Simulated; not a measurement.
Reaction (redistribution): `O[Si](O)(Cl)[SiH](Cl)Cl` + `C[O][SnH]([SH])[Cl]` → `O[Si](O)(Cl)[SiH2]Cl` + `C[O][Sn]([SH])([Cl])[Cl]`

Computed with an electronic-structure code on PBE0-D4/def2-TZVP structures; ΔE is electronic, products minus reactants. CBS: MP2 limit from def2 TZ/QZ plus the TZ coupled-cluster correction, frozen cores. Functionals use def2-TZVPP. def2 core potentials past Kr. For Sn outer-core shells are correlated without core-valence functions, which leaves a few kJ/mol of doubt a bond. One conformer a species, not always the lowest.

```tsv
level	ΔE (kJ/mol)
PBE0-D4	13.4
ωB97M-V	14.0
B2PLYP	8.2
PBE0	11.7
CCSD/def2-TZVPP	10.1
CCSD(T)/def2-TZVPP	10.3
MP2/def2-QZVPP	10.6
HF/CBS(def2)	0.9
```

**Question.** What does CCSD(T)/CBS give? (An estimate is asked.)

**Answer.** The calculation gave: +8.8 kJ/mol. The listed levels differ from it by 4.6, 5.2, -0.6, 2.9, 1.3, 1.5, 1.8, -7.9 kJ/mol.

Largest T1 diagnostic among the species: 0.013.

In def2-TZVPP, CCSD(T) changes the Hartree–Fock value by +7.8 kJ/mol (the triples alone add +0.2 kJ/mol) and MP2 changes it by +9.4 kJ/mol. The D4 term adds +3.4 kJ/mol with B3LYP and +1.8 kJ/mol with PBE0; it sums over pairs of atoms, weighted by their polarisabilities, and B3LYP, whose exchange is more repulsive, gets the larger term.

B3LYP here is the variant with VWN-RPA as its local correlation; programs differ in this.

CCSD(T)/CBS has its own doubt, a few kJ/mol and more with outer-core shells, so smaller differences from it don't rank the levels.

Wall times of runs on species here (10 atoms): PBE0-D4/def2-TZVPP single point (4 runs), 2.1 to 13 s each on 2 to 4 threads, plus one NVIDIA H100 GPU for 3 of the runs; PBE0-D4/def2-TZVP vibrational analysis, 2.4 min on 4 threads. The processor was AMD EPYC 7R13 (where recorded). Some hosts and some GPUs were shared, and the program was a development build.
